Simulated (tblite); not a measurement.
Parent: `[SiH3:1][N:2]([SiH3:3])[SiH2:4][SH:5]` with Si1–N2–Si4–S5 -81°, N2–Si4–S5–H -45°, H9NSSi3.

Structures optimised with GFN2-xTB, isolated species. One conformer each, not checked by frequencies here.

```json
{"coordinate of the parent": "Si1–N2", "value": "1.752 Å"}
{"coordinate of the parent": "N2–Si3", "value": "1.747 Å"}
{"coordinate of the parent": "N2–Si4", "value": "1.735 Å"}
{"coordinate of the parent": "Si4–S5", "value": "2.147 Å"}
{"coordinate of the parent": "Si1–N2–Si3", "value": "122.4°"}
{"coordinate of the parent": "Si1–N2–Si4", "value": "117.1°"}
{"coordinate of the parent": "Si3–N2–Si4", "value": "119.6°"}
{"coordinate of the parent": "N2–Si4–S5", "value": "110.5°"}
```

**Question.** How does the shared frame change in `[CH3:1][N:2]([CH3:3])[Si@@H:4]([SH:5])[N:6]([SiH3:7])[SiH3:8]` with C1–N2–Si4–S5 44°, N2–Si4–S5–H 53°, N2–Si4–N6–Si7 -86°, C2H14N2SSi3? Atoms pair as Si1 = Si7, N2 = N6, Si3 = Si8, Si4 = Si4, S5 = S5 (parent first).

**Answer.** 
```json
{"parent": "Si1–N2", "relative": "Si7–N6", "value in the relative": "1.748 Å", "change": "-0.004"}
{"parent": "N2–Si3", "relative": "N6–Si8", "value in the relative": "1.742 Å", "change": "-0.005"}
{"parent": "N2–Si4", "relative": "N6–Si4", "value in the relative": "1.735 Å", "change": "0.000"}
{"parent": "Si4–S5", "relative": "Si4–S5", "value in the relative": "2.150 Å", "change": "+0.003"}
{"parent": "Si1–N2–Si3", "relative": "Si7–N6–Si8", "value in the relative": "120.0°", "change": "-2.4"}
{"parent": "Si1–N2–Si4", "relative": "Si7–N6–Si4", "value in the relative": "120.1°", "change": "+3.0"}
{"parent": "Si3–N2–Si4", "relative": "Si8–N6–Si4", "value in the relative": "120.0°", "change": "+0.4"}
{"parent": "N2–Si4–S5", "relative": "N6–Si4–S5", "value in the relative": "112.2°", "change": "+1.7"}
```

Of the parent's bonds, Si1–N2 and N2–Si3 change most and about equally (-0.005 to -0.004 Å). Bonds of the relative outside the shared frame: C1–N2 1.446, N2–C3 1.443, N2–Si4 1.716 Å.

**Question.** How does the shared frame change in `[CH2:1]=[CH:2][Si@H:3]([SH:4])[N:5]([SiH3:6])[SiH3:7]` with C1–C2–Si3–S4 6°, C2–Si3–S4–H 54°, C2–Si3–N5–Si6 112°, C2H11NSSi3? Atoms pair as Si1 = Si6, N2 = N5, Si3 = Si7, Si4 = Si3, S5 = S4 (parent first).

**Answer.** 
```json
{"parent": "Si1–N2", "relative": "Si6–N5", "value in the relative": "1.754 Å", "change": "+0.002"}
{"parent": "N2–Si3", "relative": "N5–Si7", "value in the relative": "1.745 Å", "change": "-0.002"}
{"parent": "N2–Si4", "relative": "N5–Si3", "value in the relative": "1.732 Å", "change": "-0.003"}
{"parent": "Si4–S5", "relative": "Si3–S4", "value in the relative": "2.149 Å", "change": "+0.002"}
{"parent": "Si1–N2–Si3", "relative": "Si6–N5–Si7", "value in the relative": "120.5°", "change": "-1.9"}
{"parent": "Si1–N2–Si4", "relative": "Si6–N5–Si3", "value in the relative": "121.4°", "change": "+4.3"}
{"parent": "Si3–N2–Si4", "relative": "Si7–N5–Si3", "value in the relative": "117.7°", "change": "-1.9"}
{"parent": "N2–Si4–S5", "relative": "N5–Si3–S4", "value in the relative": "108.0°", "change": "-2.5"}
```

No shared bond changes by more than 0.004 Å. Bonds of the relative outside the shared frame: C1=C2 1.324, C2–Si3 1.883 Å.

**Question.** How does the shared frame change in `[CH3:1][Si@@H:2]([SH:3])[N:4]([SiH3:5])[SiH3:6]` with C1–Si2–S3–H 164°, C1–Si2–N4–Si5 -58°, CH11NSSi3? Atoms pair as Si1 = Si5, N2 = N4, Si3 = Si6, Si4 = Si2, S5 = S3 (parent first).

**Answer.** 
```json
{"parent": "Si1–N2", "relative": "Si5–N4", "value in the relative": "1.752 Å", "change": "0.000"}
{"parent": "N2–Si3", "relative": "N4–Si6", "value in the relative": "1.746 Å", "change": "-0.001"}
{"parent": "N2–Si4", "relative": "N4–Si2", "value in the relative": "1.741 Å", "change": "+0.006"}
{"parent": "Si4–S5", "relative": "Si2–S3", "value in the relative": "2.157 Å", "change": "+0.010"}
{"parent": "Si1–N2–Si3", "relative": "Si5–N4–Si6", "value in the relative": "118.8°", "change": "-3.6"}
{"parent": "Si1–N2–Si4", "relative": "Si5–N4–Si2", "value in the relative": "120.2°", "change": "+3.1"}
{"parent": "Si3–N2–Si4", "relative": "Si6–N4–Si2", "value in the relative": "119.5°", "change": "-0.1"}
{"parent": "N2–Si4–S5", "relative": "N4–Si2–S3", "value in the relative": "109.1°", "change": "-1.4"}
```

Of the parent's bonds, Si4–S5 changes most (+0.010 Å). Bonds of the relative outside the shared frame: C1–Si2 1.890 Å.

**Question.** How does the shared frame change in `[NH2:1][Si@@H:2]([SH:3])[N:4]([SiH3:5])[SiH3:6]` with H–N1–Si2–S3 -174° and 47°, N1–Si2–S3–H 56°, N1–Si2–N4–Si5 -139°, H10N2SSi3? Atoms pair as Si1 = Si5, N2 = N4, Si3 = Si6, Si4 = Si2, S5 = S3 (parent first).

**Answer.** 
| parent | relative | value in the relative | change |
| --- | --- | --- | --- |
| Si1–N2 | Si5–N4 | 1.751 Å | -0.001 |
| N2–Si3 | N4–Si6 | 1.741 Å | -0.006 |
| N2–Si4 | N4–Si2 | 1.734 Å | -0.001 |
| Si4–S5 | Si2–S3 | 2.148 Å | +0.001 |
| Si1–N2–Si3 | Si5–N4–Si6 | 121.7° | -0.7 |
| Si1–N2–Si4 | Si5–N4–Si2 | 119.7° | +2.6 |
| Si3–N2–Si4 | Si6–N4–Si2 | 118.4° | -1.2 |
| N2–Si4–S5 | N4–Si2–S3 | 112.1° | +1.6 |

Of the parent's bonds, N2–Si3 changes most (-0.006 Å). Bonds of the relative outside the shared frame: N1–Si2 1.718 Å.

These are computed values.

Timing: 5 timed runs behind this (GFN2-xTB geometry optimisation; inputs of 14 to 22 atoms) took 0.65 to 8.1 s of wall time each (median 4 s), on one thread of Intel Xeon Platinum 8375C or Intel Xeon at 2.5 GHz. The hosts were shared, so the times are rough.
